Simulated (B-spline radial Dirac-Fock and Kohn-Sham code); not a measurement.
**Core-level shifts of radium with charge state**

These are calculated numbers from an atomic code on a B-spline grid; the model is Dirac-Fock ΔSCF + Breit + QED. Each ion is free and in its tabulated ground configuration. Electron correlation is not included.

Reference: Ra⁶⁵⁺, [Ar] 3d5, with 2s 23920.9 eV, 2p1/2 23203.7 eV, 2p3/2 20129.0 eV, 3p1/2 8729.8 eV, 3p3/2 7953.1 eV. Shifts from it, in eV (a dash: the subshell is empty, belongs to an open shell averaged over j, or its hole state is left out as unreliable):

```
  ion  configuration       2s    2p1/2    2p3/2   3p1/2   3p3/2
Ra⁶⁶⁺       [Ar] 3d4   +210.9   +214.3   +210.8  +160.9  +153.3
Ra⁶⁷⁺       [Ar] 3d3   +423.9   +430.8   +423.8  +323.2  +307.8
Ra⁶⁸⁺       [Ar] 3d2        ?        ?        ?       ?       ?
Ra⁶⁹⁺       [Ar] 3d1   +856.2   +870.5   +856.1  +651.7  +620.7
Ra⁷⁰⁺   [Ne] 3s2 3p6  +1075.4  +1093.7  +1075.4  +818.0  +779.1
Ra⁷¹⁺   [Ne] 3s2 3p5  +1283.8  +1307.7        –       –       –
```

Question: Give the missing shifts for Ra⁶⁸⁺.

Answer: 2s +639.0, 2p1/2 +649.5, 2p3/2 +638.9, 3p1/2 +486.8, 3p3/2 +463.6 (eV).
